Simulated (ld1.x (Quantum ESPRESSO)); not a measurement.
**Sb (Z = 51): PAW pseudisation with PBEsol, scalar-relativistic reference atom.**

The input file (ld1.x (Quantum ESPRESSO) 7.5):

```
&input
   title='Sb', zed=51., rel=1, dft='PBESOL', iswitch=3,
   config='[Kr] 4d10 5s2 5p1.5 5d-2',
   nld=3, rlderiv=2.85, eminld=-4.0, emaxld=5.0, deld=0.02
 /
 &inputp
   pseudotype=3, lpaw=.true., tm=.true., lloc=-1, rcloc=1.80,
   nlcc=.true., new_core_ps=.true., rcore=2.30,
   which_augfun='PSQ', rmatch_augfun_nc=.true.,
   file_pseudopw='Sb.UPF', file_wfcaegen='ae.wfc', file_wfcncgen='nc.wfc', file_beta='beta', file_chi='chi', file_wfcusgen='us.wfc'
 /
6
5S  1  0   2.00   0.00  2.00  2.30  0.0
5S  1  0   0.00  -0.20  2.00  2.30  0.0
5P  2  1   1.50   0.00  2.10  2.60  0.0
5P  2  1   0.00  -0.75  2.10  2.60  0.0
5D  3  2  -2.00   0.10  2.15  2.40  0.0
5D  3  2  -2.00   2.65  2.15  2.40  0.0
 &test
   configts(1)='5s2 5p1.5'
 /
```

Command:

```bash
ld1.x < Sb.in > Sb.out
```

Output (shortened: banner, matrices, multipoles, cross overlaps and the repeated all-electron block are left out):

```
Program LD1 v.7.5
     --------------------------- All-electron run ----------------------------

     Sb
     scalar relativistic calculation

     atomic number is 51.00
     dft =PBESOL   lsd =0 sic =0 latt =0  beta=0.20 tr2=1.0E-14
     Exchange-correlation= PBESOL
                           (   1   4  10   8   0   0   0)
     mesh =1243 r(mesh) =  98.80758 a.u. xmin = -7.00 dx = 0.01250
     1 Ry =  13.60569312 eV, c = 137.03599908

     n l     nl                  e(Ry)          e(Ha)          e(eV)
     1 0     1S 1( 2.00)     -2227.2789     -1113.6395    -30303.6737
     2 0     2S 1( 2.00)      -339.7817      -169.8909     -4622.9661
     2 1     2P 1( 6.00)      -305.1891      -152.5945     -4152.3088
     3 0     3S 1( 2.00)       -67.3888       -33.6944      -916.8708
     3 1     3P 1( 6.00)       -56.1142       -28.0571      -763.4721
     4 0     4S 1( 2.00)       -11.9054        -5.9527      -161.9806
     4 1     4P 1( 6.00)        -8.4513        -4.2256      -114.9852
     3 2     3D 1(10.00)       -38.8981       -19.4491      -529.2357
     4 2     4D 1(10.00)        -3.4364        -1.7182       -46.7547
     5 0     5S 1( 2.00)        -1.8380        -0.9190       -25.0079
     5 1     5P 1( 1.50)        -1.1748        -0.5874       -15.9841

     final scf error:  1.2E-15 reached in  21 iterations

     Etot =  -12956.132316 Ry,   -6478.066158 Ha, -176277.160351 eV

     Ekin =   13550.047847 Ry,    6775.023924 Ha,  184357.792813 eV
     Encl =  -31293.597961 Ry,  -15646.798980 Ha, -425771.090569 eV
     Eh   =    5121.189646 Ry,    2560.594823 Ha,   69677.334743 eV
     Exc  =    -333.771848 Ry,    -166.885924 Ha,   -4541.197337 eV

     normalization and overlap integrals

     s(1S/1S) =  1.000000  <r> =   0.0284  <r2> =    0.0011  r(max) =   0.0184
     s(2S/2S) =  1.000000  <r> =   0.1227  <r2> =    0.0177  r(max) =   0.1034
     s(2P/2P) =  1.000000  <r> =   0.1071  <r2> =    0.0140  r(max) =   0.0826
     s(3S/3S) =  1.000000  <r> =   0.3307  <r2> =    0.1251  r(max) =   0.2991
     s(3P/3P) =  1.000000  <r> =   0.3289  <r2> =    0.1255  r(max) =   0.2918
     s(4S/4S) =  1.000000  <r> =   0.7908  <r2> =    0.7073  r(max) =   0.7266
     s(4P/4P) =  1.000000  <r> =   0.8522  <r2> =    0.8293  r(max) =   0.7639
     s(3D/3D) =  1.000000  <r> =   0.3055  <r2> =    0.1107  r(max) =   0.2449
     s(4D/4D) =  1.000000  <r> =   1.0275  <r2> =    1.2459  r(max) =   0.8442
     s(5S/5S) =  1.000000  <r> =   2.1195  <r2> =    5.0659  r(max) =   1.8555
     s(5P/5P) =  1.000000  <r> =   2.5668  <r2> =    7.4769  r(max) =   2.2104

     ------------------------ End of All-electron run ------------------------

     --------------------- Generating PAW atomic setup --------------------

      Generating local potential from pseudized AE potential:
      Matching radius rcloc =   1.8000

      Local pseudo, rcloc= 1.810 Estimated cut-off energy=     7.26 Ry

      Computing core charge for nlcc:

       r > 2.32 : true rho core
      Core charge pseudized with two Bessel functions
      Integrated core pseudo-charge :   3.78
      Wfc-us  5S rcutus= 2.324  Estimated cut-off energy=     9.00 Ry
      Wfc-us  5S rcutus= 2.324  Estimated cut-off energy=    13.68 Ry
      Wfc-us  5P rcutus= 2.568  Estimated cut-off energy=    11.76 Ry
      Wfc-us  5P rcutus= 2.568  Estimated cut-off energy=    12.72 Ry
      Wfc-us  5D rcutus= 2.383  Estimated cut-off energy=    19.04 Ry
      Wfc-us  5D rcutus= 2.383  Estimated cut-off energy=    24.31 Ry

     Required augmentation: PSQ   radius:    2.600000

     Q pseudized with Bessel functions
     Expected ecutrho=      92.3318 due to l1=  2   l2=  2

     Estimated PAW energy = -340.574085 Ryd

     ------------------- End of pseudopotential generation -------------------

     Computing logarithmic derivative in   2.85606
     Computing logarithmic derivative in   2.85606
     Computing the partial wave expansion
     R is outside the sphere for l=    0 j= 0.00
     R is outside the sphere for l=    0 j= 0.00
     R is outside the sphere for l=    1 j= 0.00
     R is outside the sphere for l=    1 j= 0.00
     R is outside the sphere for l=    2 j= 0.00
     R is outside the sphere for l=    2 j= 0.00

     ---------------------- Testing the pseudopotential ----------------------

     Sb
     scalar relativistic calculation

     atomic number is 51.00   valence charge is  5.00
     dft = SLA  PW   PSX  PSC   lsd =0 sic =0 latt =0  beta=0.20 tr2=1.0E-14
     mesh =1243 r(mesh) =  98.80758 xmin = -7.00 dx = 0.01250

     n l     nl             e AE (Ry)        e PS (Ry)    De AE-PS (Ry)
     1 0     5S   1( 2.00)       -1.83805       -1.83805        0.00000
     2 1     5P   1( 1.50)       -1.17481       -1.17481        0.00000

     eps = 6.8E-15  iter = 11

     Etot =  -12956.132316 Ry,   -6478.066158 Ha, -176277.160351 eV
     Etotps =  -340.574091 Ry,    -170.287045 Ha,   -4633.746566 eV

     Ekin =      22.078799 Ry,      11.039400 Ha,     300.397365 eV
     Encl =     -33.661992 Ry,     -16.830996 Ha,    -457.994733 eV
     Ehrt =       4.780948 Ry,       2.390474 Ha,      65.048105 eV
     Ecxc =    -333.771846 Ry,    -166.885923 Ha,   -4541.197303 eV
     (Ecc =      -3.322153 Ry,      -1.661077 Ha,     -45.200196 eV)

     ---------------------- End of pseudopotential test ----------------------
```

Generation and configuration tests took about 2.8 s on one core of a shared server CPU.
